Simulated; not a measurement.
Dynamic dipole polarisability and lines of the lawrencium ion Lr+, [Rn] 5f14 7s2. Method: scalar-relativistic Kohn-Sham, PBE, spin-unpolarised, spherical densities, finite nucleus; Fermi nuclear charge, rms radius of each element as measured or else 0.836 A^(1/3) + 0.57 fm; computed with a radial shooting solver on a logarithmic mesh with Libxc functionals. Time-dependent linear response with the Hartree and adiabatic LDA kernel, continuum included through the Sternheimer equations, no spin-orbit coupling, so fine structure and intercombination lines are absent. Lines are the poles of the dipole polarisability below minus the highest occupied eigenvalue, found on a grid refined at the orbital gaps; the lowest seven at most are given, and weak or close lines can be missed. The first line takes the name of the lowest orbital gap if no other gap lies below it; otherwise a line is named after a gap within 0.6 % of it, if that gap stands alone.

photon energy (eV),alpha (bohr^3)
0,48.05
0.563,48.40
1.315,50.05
2.066,53.36
2.817,59.14
3.569,69.27
4.320,88.93
5.071,138.5
5.823,457.5
6.574,-241.1
7.325,-81.20
8.077,-42.44
8.828,-23.20
9.579,-497.7
10.331,-10.87
11.082,-7.638

Lines (eV, oscillator strength): 6.103 (203.2 nm, 7s-7p), f = 2.02; 9.573 (129.5 nm, 7s-8p), f = 0.0740; 10.478 (118.3 nm, 7s-9p), f = 0.0114; 10.845 (114.3 nm, unassigned), f = 0.00374; 11.035 (112.4 nm, unassigned), f = 0.00166. Higher lines, where found, are left out when the end of the mesh affects them. Those listed give 85 % of the static polarisability (sum of f/w^2). Orbital energy gaps for comparison: 7s-7p 5.483 eV; 7s-8p 9.568 eV; 7s-9p 10.479 eV. At laser wavelengths: 1550 nm 48.77, 1064 nm 49.60, 780 nm 51.04, 532 nm 55.05, 355 nm 67.94, 266 nm 104.9, 193 nm -362.5 bohr^3.

Time and hardware: the run behind this needed 7.7 s of wall time on one thread (processor not recorded).
